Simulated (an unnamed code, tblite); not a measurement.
Removing and adding an electron: Be(OMe)2 (C2H6BeO2). The state is a singlet with charge 0. Geometry: r2SCAN-D4/def2-SVP. The unnamed code, gas phase; energy differences of separate SCF runs; the oxidised species was run as a doublet alone; the reduced species was run as a doublet alone.

```xyz
11

Be   -0.018   -0.004   -0.006
O    -0.028   -1.132    0.821
C    -0.012   -2.235    1.640
H    -0.869   -2.232    2.341
H     0.912   -2.277    2.248
H    -0.066   -3.174    1.057
O    -0.012    1.123   -0.833
C     0.017    2.236   -1.639
H     0.094    3.166   -1.043
H    -0.899    2.314   -2.255
H     0.880    2.214   -2.331
```

The xTB rows come from tblite. HOMO above LUMO, or a gap near zero within one spin, warns that the state may not be the lowest or that an electron is smeared out.

```json
{"level": "GFN1-xTB", "−HOMO (eV)": "11.65", "vertical IE (eV)": "14.62", "−LUMO (eV)": "3.43", "vertical EA (eV)": "0.84", "HOMO–LUMO gap (eV)": "8.22", "IE − EA (eV)": "13.78", "remarks": "–"}
{"level": "GFN2-xTB", "−HOMO (eV)": "10.73", "vertical IE (eV)": "13.61", "−LUMO (eV)": "2.31", "vertical EA (eV)": "-1.41", "HOMO–LUMO gap (eV)": "8.43", "IE − EA (eV)": "15.02", "remarks": "–"}
{"level": "PBE-D4/def2-TZVP", "−HOMO (eV)": "6.10", "vertical IE (eV)": "9.16", "−LUMO (eV)": "0.61", "vertical EA (eV)": "–", "HOMO–LUMO gap (eV)": "5.49", "IE − EA (eV)": "–", "remarks": "gap within one spin near zero (+1 doublet)"}
{"level": "PBE-D4/def2-TZVPD", "−HOMO (eV)": "6.15", "vertical IE (eV)": "–", "−LUMO (eV)": "0.70", "vertical EA (eV)": "-0.61", "HOMO–LUMO gap (eV)": "5.46", "IE − EA (eV)": "–", "remarks": "HOMO above zero (-1 doublet)"}
{"level": "r2SCAN-D4/def2-TZVP", "−HOMO (eV)": "6.41", "vertical IE (eV)": "9.31", "−LUMO (eV)": "0.03", "vertical EA (eV)": "–", "HOMO–LUMO gap (eV)": "6.38", "IE − EA (eV)": "–", "remarks": "–"}
{"level": "r2SCAN-D4/def2-TZVPD", "−HOMO (eV)": "6.45", "vertical IE (eV)": "–", "−LUMO (eV)": "0.11", "vertical EA (eV)": "-0.76", "HOMO–LUMO gap (eV)": "6.33", "IE − EA (eV)": "–", "remarks": "HOMO above zero (-1 doublet)"}
{"level": "PBE0-D4/def2-TZVP", "−HOMO (eV)": "7.63", "vertical IE (eV)": "9.65", "−LUMO (eV)": "-0.02", "vertical EA (eV)": "–", "HOMO–LUMO gap (eV)": "7.65", "IE − EA (eV)": "–", "remarks": "–"}
{"level": "PBE0-D4/def2-TZVPD", "−HOMO (eV)": "7.67", "vertical IE (eV)": "–", "−LUMO (eV)": "0.09", "vertical EA (eV)": "-0.73", "HOMO–LUMO gap (eV)": "7.58", "IE − EA (eV)": "–", "remarks": "HOMO above zero (-1 doublet)"}
```

   A HOMO above zero means that the electron is unbound at that level or that self-interaction error raises the level; the energy of removing that electron tells which. Raw xTB energy differences between charge states are shifted by several eV; the methods need an empirical correction for them. A negative affinity means that the extra electron isn't bound; its size then hangs on the basis.

Wall time of the runs with 11 atoms in the input: PBE-D4/def2-TZVP single point in the unnamed code (2 runs), 1.4 to 6.5 s each on 4 threads; PBE-D4/def2-TZVPD single point in the unnamed code (2 runs), 2 to 8 s each on 4 threads; PBE0-D4/def2-TZVP single point in the unnamed code (2 runs), 1.6 to 9 s each on 4 threads; PBE0-D4/def2-TZVPD single point in the unnamed code (2 runs), 2.5 to 10 s each on 4 threads; r2SCAN-D4/def2-TZVP single point in the unnamed code (2 runs), 2.6 to 19 s each on 4 threads; r2SCAN-D4/def2-TZVPD single point in the unnamed code (2 runs), 3.8 to 18 s each on 4 threads. They ran on Arm Neoverse V1. The times give a sense of scale, and aren't a controlled comparison. The hosts were shared with other jobs. The unnamed code was a development build.
